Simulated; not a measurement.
Results of a calculation; reference values are marked as such.
Species: Rf VII. Configuration: [Rn] 5f12.

Level of theory: non-relativistic Kohn-Sham, LDA (Slater exchange, Perdew-Wang correlation), spin-polarised, spherical densities, point nucleus; open shells are filled with parallel spins first (spin-orbit coupling, left out, can overturn this in heavy ions); relativity is left out, which matters for an element this heavy (a radial shooting solver on a logarithmic mesh with Libxc functionals).

Energy parts (Ry):
total: -68641.8663
kinetic: 68625.5640
electron-nucleus: -162328.6834
Hartree: 26097.8518
exchange-correlation: -1036.5987

Orbitals (lengths in bohr, moments of r in powers of bohr; r(max) is where P^2 peaks):
| orbital | occ. | eigenvalue (Ry) | r(max) |
|---|---|---|---|
| 1s up | 1 | -9525.404 | 0.009655 |
| 1s down | 1 | -9525.404 | 0.009655 |
| 2s up | 1 | -1698.653 | 0.05206 |
| 2s down | 1 | -1698.648 | 0.05206 |
| 2p up | 3 | -1650.797 | 0.04021 |
| 2p down | 3 | -1650.794 | 0.04021 |
| 3s up | 1 | -449.8789 | 0.1396 |
| 3s down | 1 | -449.8415 | 0.1396 |
| 3p up | 3 | -425.7354 | 0.1305 |
| 3p down | 3 | -425.7003 | 0.1305 |
| 3d up | 5 | -380.4653 | 0.1011 |
| 3d down | 5 | -380.4377 | 0.1011 |
| 4s up | 1 | -125.0729 | 0.2998 |
| 4s down | 1 | -125.0511 | 0.2998 |
| 4p up | 3 | -113.4295 | 0.2954 |
| 4p down | 3 | -113.4072 | 0.2954 |
| 4d up | 5 | -91.54533 | 0.2814 |
| 4d down | 5 | -91.52140 | 0.2814 |
| 4f up | 7 | -60.82086 | 0.2328 |
| 4f down | 7 | -60.78900 | 0.2328 |
| 5s up | 1 | -32.49675 | 0.5960 |
| 5s down | 1 | -32.39082 | 0.5957 |
| 5p up | 3 | -27.61144 | 0.6079 |
| 5p down | 3 | -27.50442 | 0.6077 |
| 5d up | 5 | -18.83461 | 0.6355 |
| 5d down | 5 | -18.72661 | 0.6353 |
| 5f up | 7 | -8.04607 | 0.7072 |
| 5f down | 5 | -7.94484 | 0.7071 |
| 6s up | 1 | -8.84962 | 1.232 |
| 6s down | 1 | -8.79834 | 1.234 |
| 6p up | 3 | -7.30706 | 1.318 |
| 6p down | 3 | -7.26481 | 1.321 |

The highest occupied level is 6p down at -98.843 eV. The spin density at the nucleus is -0.130 e/bohr^3 (1s -0.001, 2s -0.305, 3s -0.294, 4s -0.378, 5s -0.750, 6s 1.598). The electron density at the nucleus is 8.143e+05 e/bohr^3. Spin moment in Bohr magnetons: 2. Summed over all electrons, <r^2> = 40.00 bohr^2, which gives a Langevin (diamagnetic) susceptibility term of -31.7 x 10^-6 cm^3/mol. The density falls to 0.001 e/bohr^3 at r = 2.93 bohr.

Cost: the run behind this took 3.2 s of wall time on one thread (processor not recorded).
